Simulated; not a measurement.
Kinetic energies: the exact non-interacting value of the Kohn-Sham orbitals and orbital-free approximations, in hartree. Species: H 1s1; Fr4+ [Hg] 6p3; Mo [Kr] 4d5 5s1; Mg [Ne] 3s2. All-electron calculation, non-relativistic Kohn-Sham, exchange-only B88, spin-polarised, spherical densities, point nucleus. Program: a radial shooting solver on a logarithmic mesh with Libxc functionals. Every spin shell is full or empty, so the densities are truly spherical. Functionals are evaluated on that one density, not self-consistently.

functional,H,Fr4+,Mo,Mg
exact,0.497914,22472.5,3975.61,199.632
Thomas-Fermi,0.45222,21466,3754.0,183.78
TF + vW,0.95013,29201,5504.8,316.00
TF + vW/9,0.50754,22326,3948.6,198.47
TF + vW/5,0.55180,23013,4104.2,210.22
LC94,0.50542,22481,3978.6,199.74
APBEK,0.50482,22486,3981.2,200.02
revAPBEK,0.50926,22516,3989.0,200.87
Pearson,0.48277,22293,3937.1,195.62
DePristo-Kress,0.50714,22431,3973.2,199.37
Ernzerhof,0.52553,22371,3960.9,199.98

Time and hardware: 4 timed runs behind this took 0.1 to 0.43 s of wall time each, on one thread (processor not recorded).
